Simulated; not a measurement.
One change: `FCO[SiH3]` becomes `FCO[SiH2]F`.

PBE0-D4/def2-TZVP geometries, multiplicity 1. Each molecule was computed in one conformer, which needn't be the lowest.

```csv
property,`FCO[SiH3]`
HOMO energy (PBE/def2-TZVPP) / eV,-7.27
LUMO energy (PBE0/def2-TZVPP) / eV,0.20
HOMO energy (B3LYP/def2-TZVPP) / eV,-8.62
HOMO–LUMO gap (PBE0/def2-TZVPP) / eV,9.03
LUMO energy (ωB97M-V/def2-TZVPP) / eV,1.89
LUMO energy (B3LYP/def2-TZVPP) / eV,-0.02
```

Problem. Give the same properties after the change, and the shifts. (Best estimate.)

Solution. Computed: 
```json
{"property": "HOMO energy (PBE/def2-TZVPP) / eV", "`FCO[SiH2]F`": "-7.60", "shift": "-0.33"}
{"property": "LUMO energy (PBE0/def2-TZVPP) / eV", "`FCO[SiH2]F`": "0.46", "shift": "0.26"}
{"property": "HOMO energy (B3LYP/def2-TZVPP) / eV", "`FCO[SiH2]F`": "-9.04", "shift": "-0.42"}
{"property": "HOMO–LUMO gap (PBE0/def2-TZVPP) / eV", "`FCO[SiH2]F`": "9.72", "shift": "0.69"}
{"property": "LUMO energy (ωB97M-V/def2-TZVPP) / eV", "`FCO[SiH2]F`": "2.14", "shift": "0.25"}
{"property": "LUMO energy (B3LYP/def2-TZVPP) / eV", "`FCO[SiH2]F`": "0.19", "shift": "0.21"}
```

With PBE0 the HOMO falls by 0.43 eV and the LUMO rises by 0.26 eV, so the gap widens by about 0.69 eV. PBE moves the HOMO by -0.33 eV and ωB97M-V by -0.47 eV.

B3LYP here is the variant with VWN-RPA as its local correlation; programs differ in this.

Positive LUMOs are unbound, so they and the gaps depend on the basis.

Wall times of runs on species here (9 atoms): PBE0-D4/def2-TZVPP single point (2 runs), 2.2 to 3.3 s each; B97M-V/def2-TZVPP single point (2 runs), 7.5 to 11 s each; wB97M-V/def2-TZVPP single point (2 runs), 8 to 13 s each; PBE0-D4/def2-TZVP relaxation (2 runs), 35 to 45 s each; PBE0-D4/def2-TZVP vibrational analysis (2 runs), 88 s to 2 min each. They ran on 2 to 4 threads of Arm Neoverse V1 (where recorded). Some hosts were shared with other jobs. The program was a development build.
